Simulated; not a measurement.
`[NH][SiH](Cl)Cl` radical. Total charge 0; spin multiplicity 2.

Z-matrix (Å, degrees):
```
Si
Cl 1 2.043
Cl 1 2.043 2 110.5
N 1 1.734 2 109.1 3 120.1
H 1 1.469 2 108.6 3 -119.0
H 4 1.023 1 113.3 2 -60.6
```

Question: What are the harmonic wavenumbers in cm⁻¹ at PBE0-D4/def2-TZVP (finite differences of forces, unscaled)? (Estimate.)

Answer: the program gave: 90, 170, 256, 273, 508, 587, 741, 806, 834, 887, 2307, 3491.

Question: Is this a minimum?

Answer: Yes, all 12 modes are real.

Question: Give the ideal-gas thermochemistry at 298.15 K and 1 bar (rigid rotor, harmonic oscillator; point group Cs, symmetry number 1).

Answer: Zero-point energy 65.5 kJ/mol; H(298) − E = 83.2 kJ/mol; entropy 334.6 J/(mol·K), of which translation 168.0, rotation 113.6, vibration 47.1, electronic 5.8; G(298) − E = -16.5 kJ/mol. Modes under 100 cm⁻¹ are hindered rotations or soft bends, so the harmonic entropy is rough.

Question: And at 400, 500, 600, 800 and 1000 K?

Answer: 
```csv
T (K),H − E (kJ/mol),S (J/mol/K),G − E (kJ/mol)
400,92.4,360.8,-52.0
500,102.1,382.6,-89.1
600,112.5,401.4,-128.4
800,134.3,432.8,-211.9
1000,157.3,458.4,-301.1
```

Question: Rotational constants (cm⁻¹)?

Answer: 0.1641, 0.07912, 0.05832.

Wall-clock times of runs on this molecule (6 atoms): PBE0-D4/def2-TZVP relaxation, 45 s; PBE0-D4/def2-TZVP vibrational analysis, 1.9 min. They ran on 4 threads (processor not recorded). The program was a development build.
